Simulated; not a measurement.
Results of a calculation; reference values are marked as such.
Species: Tm IV. Configuration: [Xe] 4f12 (the NIST ground configuration). Code: a radial shooting solver on a logarithmic mesh with Libxc functionals. Model: Dirac Kohn-Sham, PBE, spin-unpolarised, spherical densities, point nucleus; open shells fill j = l - 1/2 first.

Radial electron density D(r) = 4 pi r^2 rho(r):

r (bohr)  D(r) (e/bohr)
0.001926          15.77
0.002207          19.19
0.002549          23.47
0.00292           28.20
0.003345          33.63
0.003864          40.15
0.004426          46.98
0.005112          54.82
0.005857          62.60
0.00671           70.45
0.007749          78.43
0.008878          85.17
0.01025           90.90
0.01175           94.51
0.01346           96.02
0.01554           95.29
0.01781           92.77
0.02057           89.10
0.02356           86.01
0.02699           84.81
0.03117           87.04
0.03572           93.06
0.04125           102.8
0.04726           113.1
0.05414           121.1
0.06253           124.0
0.07164           119.9
0.08207           110.8
0.09478           100.2
0.1086            94.87
0.1254            97.31
0.1437            105.1
0.1646            111.4
0.1901            108.5
0.2178            94.44
0.2515            73.42
0.2882            57.55
0.3302            52.15
0.3813            56.31
0.4369            61.72
0.5045            61.03
0.578             52.69
0.6622            40.56
0.7648            28.78
0.8762            21.17
1.012             16.41
1.159             13.37
1.328             10.50
1.534             7.357
1.757             4.627
2.03              2.426
2.325             1.125
2.664            0.4420
3.077            0.1342
3.525           0.03500
4.071          0.006526
4.664          0.001030

D(r) has 4 maxima, at r = 0.0138, 0.0615, 0.171, 0.466 bohr, and minima at 0.0268, 0.112, 0.330 bohr, inside which lie 2.02, 11.17, 29.67 electrons.

Time and hardware: the run behind this took 0.23 s on one thread of Arm Neoverse N1. The host was shared, so the time is rough.
